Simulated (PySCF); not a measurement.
Choosing a molecule for a target property.

All species are isolated and taken at one optimised geometry, non-relativistic unless stated. Electronic properties by PySCF.

Dipoles, sizes and rotational constants follow the conformer. The torsions of the flexible species, by atom-mapped SMILES:
- `[CH3:1][CH2:2][CH2:3][P@:4](=[O:5])([OH:6])[CH:7]([CH3:8])[CH3:9]`: C1–C2–C3–P4 -177°, C2–C3–P4–O5 48°, C3–P4–C7–C8 52°, H–O6–P4–C3 127°
- `[CH3:1][SiH2:2][c:3]1[cH:4][cH:5][cH:6][cH:7][cH:8]1`: C1–Si2–C3–C4 -90°
- `[CH3:1][O:2][C@H:3]1[CH:4]=[CH:5][P@@:6]([CH3:7])(=[O:8])[CH:9]=[CH:10]1`: C1–O2–C3–C4 79°
- `[NH2:1][PH2:2]`: H–N1–P2–H -65°, H–N1–P2–H 27°
- `[CH3:1][S:2][CH2:3][PH:4][CH:5]([CH3:6])[CH3:7]`: C1–S2–C3–P4 -171°, S2–C3–P4–C5 -49°, C3–P4–C5–C6 -75°
- `[CH3:1][C:2]([CH3:3])([CH3:4])/[C:5](=[CH:6]\[F:7])[C:8](=[O:9])[Cl:10]`: C1–C2–C5–C6 104°, C2–C5–C8–O9 33°
- `[CH3:1][C:2]([CH3:3])([CH3:4])/[CH:5]=[C:6](/[Cl:7])[C:8](=[O:9])[F:10]`: C1–C2–C5–C6 180°, C5–C6–C8–O9 0°
- `[CH3:1][O:2][C@@H:3]([CH3:4])[C:5](=[O:6])[N:7]([CH3:8])[CH3:9]`: C1–O2–C3–C4 171°, O2–C3–C5–O6 134°, C3–C5–N7–C8 2°

(1) Wanted: smallest rotational constant below 10 GHz (GFN2-xTB) and HOMO–LUMO gap above 7.3 eV (PBE0/pcSseg-1), at GFN2-xTB geometries. Which candidate meets both?
A. `CO[C@H]1C=C[P@@](C)(=O)C=C1` (C7H11O2P)
B. `NP` (H4NP)
C. `C[SiH2]c1ccccc1` (C7H10Si)
D. `CCC[P@](=O)(O)C(C)C` (C6H15O2P)

(2) Wanted: HOMO energy above -7 eV (PBE0/pcSseg-1) and dipole moment below 2.5 D (PBE0/pcSseg-1), at GFN2-xTB geometries. Which candidate meets both?
A. `CSCPC(C)C`
B. `CC(C)(C)/C=C(/Cl)C(=O)F`
C. `CO[C@@H](C)C(=O)N(C)C`
D. `CC(C)(C)/C(=C\F)C(Cl)=O`
E. `C[SiH2]c1ccccc1`
F. `FP(F)(F)(F)F`

## Answers

(1) D. Computed values:
| species | smallest rotational constant | HOMO–LUMO gap |
| --- | --- | --- |
| CO[C@H]1C=C[P@@](C)(=O)C=C1 (C7H11O2P) | 0.650 GHz | 6.49 eV |
| CCC[P@](=O)(O)C(C)C (C6H15O2P) | 0.794 GHz | 8.63 eV |
| C[SiH2]c1ccccc1 (C7H10Si) | 0.911 GHz | 6.80 eV |
| NP (H4NP) | 13.559 GHz | 7.82 eV |

(2) A. Computed values:
| species | HOMO energy | dipole moment |
| --- | --- | --- |
| FP(F)(F)(F)F | -12.21 eV | 0.00 D |
| CC(C)(C)/C(=C\F)C(Cl)=O | -8.04 eV | 2.14 D |
| CC(C)(C)/C=C(/Cl)C(=O)F | -7.88 eV | 3.35 D |
| C[SiH2]c1ccccc1 | -7.33 eV | 0.63 D |
| CO[C@@H](C)C(=O)N(C)C | -6.89 eV | 2.81 D |
| CSCPC(C)C | -6.36 eV | 1.29 D |

Time and hardware: 9 timed runs behind this (PBE0/pcSseg-1 NMR shielding; inputs of 6 to 24 atoms) needed 1.9 s to 2.6 min of wall time each (median 48 s), on one thread (processor not recorded).
